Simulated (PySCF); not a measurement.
# A survey of ¹⁵N NMR shifts

[PySCF 2.14.0 with density-fitted response routines: coordinates at the GFN2-xTB level; PBE0/pcSseg-1 with gauge-including orbitals; single conformer; no relativistic terms; equivalent nuclei averaged; gas phase]

Shieldings were converted by a linear fit to measured shifts: ¹⁵N (scatter 6.3 ppm rms vs CH3NO2, solution or neat liquid). Occasional misses reach two or three times the rms, and more in compound classes unlike the fitted ones.

Task: Give the ¹⁵N shifts of `Cc1cpcc(C)n1`, `C=Cc1cn(C)cp1`, `CCN[SiH2][SiH2]N`, `Cc1cpcnc1C`.

Result: 
```json
{"compound": "Cc1cpcc(C)n1", "environment": "pyridine-type ring nitrogen", "δ (ppm)": "-67.1"}
{"compound": "C=Cc1cn(C)cp1", "environment": "pyrrole-type ring nitrogen", "δ (ppm)": "-217.7"}
{"compound": "[CH3:1][CH2:2][NH:3][SiH2:4][SiH2:5][NH2:6]", "environment": "N3: nitrogen bonded to C, Si, H", "δ (ppm)": "-368.7"}
{"compound": "[CH3:1][CH2:2][NH:3][SiH2:4][SiH2:5][NH2:6]", "environment": "N6: nitrogen bonded to Si, 2 H", "δ (ppm)": "-399.8"}
{"compound": "Cc1cpcnc1C", "environment": "pyridine-type ring nitrogen", "δ (ppm)": "-47.3"}
```

Task: Match the shifts -56.7, -108.7, -236.2, -284.9, -366.2 ppm to `CC[SiH2]O[Si@@H](N)[SiH2][SiH3]`, `Cc1ccpc(C)n1`, `CC(=S)[SiH2]n1cccc1`, `N#C[C@@H]1CC[C@@]1(F)CF`, `C=C(Cl)/C=C\CC(N)=O`.

Result: -56.7: Cc1ccpc(C)n1 (pyridine-type ring nitrogen); -108.7: N#C[C@@H]1CC[C@@]1(F)CF (nitrile nitrogen); -236.2: CC(=S)[SiH2]n1cccc1 (pyrrole-type ring nitrogen); -284.9: C=C(Cl)/C=C\CC(N)=O (amide-type nitrogen); -366.2: CC[SiH2]O[Si@@H](N)[SiH2][SiH3] (nitrogen bonded to Si, 2 H).

Time and hardware: 9 timed runs behind this (PBE0/pcSseg-1 NMR shielding; inputs of 16 to 23 atoms) needed 13 s to 3.4 min of wall time each (median 59 s), on one thread of various AMD EPYC, Arm Neoverse and Intel Xeon processors (where recorded). Some hosts were shared with other jobs, which can slow a run.
